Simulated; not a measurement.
Reactions of `[Cl][AlH][GeH3]`.

Gas-phase electronic energies from the program, PBE0-D4/def2-TZVP geometries. CBS: MP2 limit from def2 TZ/QZ plus the TZ coupled-cluster correction, frozen cores. This one scheme is used for every species. For Ge outer-core shells are correlated without core-valence functions, which leaves a few kJ/mol of doubt a bond. Scalar relativity is left out up to krypton. Each species was taken in one conformer, which may not be the lowest.

Question: Order these by ΔE at CCSD(T)/CBS, lowest first. (Best estimate.)
A. `[Cl][AlH][GeH3]` + `CO[SiH2][AlH2]` → `C[O][AlH][Cl]` + `[AlH2][SiH2][GeH3]`
B. `[Cl][AlH][GeH3]` + `B[CH2][Al]([CH3])[CH3]` → `B[CH2][AlH][GeH3]` + `[CH3][Al]([CH3])[Cl]`
C. `[Cl][AlH][GeH3]` + `NB(Cl)O[SiH3]` → `NB(Cl)[O][GeH3]` + `[SiH3][AlH][Cl]`
D. `[Cl][AlH][GeH3]` + `CNCCN` → `NC[CH2][GeH3]` + `C[NH][AlH][Cl]`
E. `[Cl][AlH][GeH3]` + `CO[SiH2]SC` → `C[S][AlH][Cl]` + `CO[SiH2][GeH3]`
F. `[Cl][AlH][GeH3]` + `C#C` → `C#[C][AlH][GeH3]` + HCl
G. `[Cl][AlH][GeH3]` + `C=C=C` → `C=C=[CH][GeH3]` + `[AlH2][Cl]`
H. `[Cl][AlH][GeH3]` + `[SiH3]S[SiH]1CO1` → `[Cl][AlH][SiH]1CO1` + `[SiH3][S][GeH3]`

Answer: D (-111.2 kJ/mol), A (-62.9 kJ/mol), E (-21.3 kJ/mol), B (-4.7 kJ/mol), G (+31.7 kJ/mol), H (+45.5 kJ/mol), C (+87.9 kJ/mol), F (+104.4 kJ/mol).

Largest T1 diagnostic: 0.015, for `[Cl][AlH][SiH]1CO1`.

Wall-clock times of runs on species here: PBE0-D4/def2-TZVP vibrational analysis (20 runs), 1.5 s to 4.2 min each. They ran on 2 to 4 threads of various AMD EPYC and Arm Neoverse processors (where recorded), plus one NVIDIA H100 GPU for one of the runs. Some shared hosts and GPUs; development build.
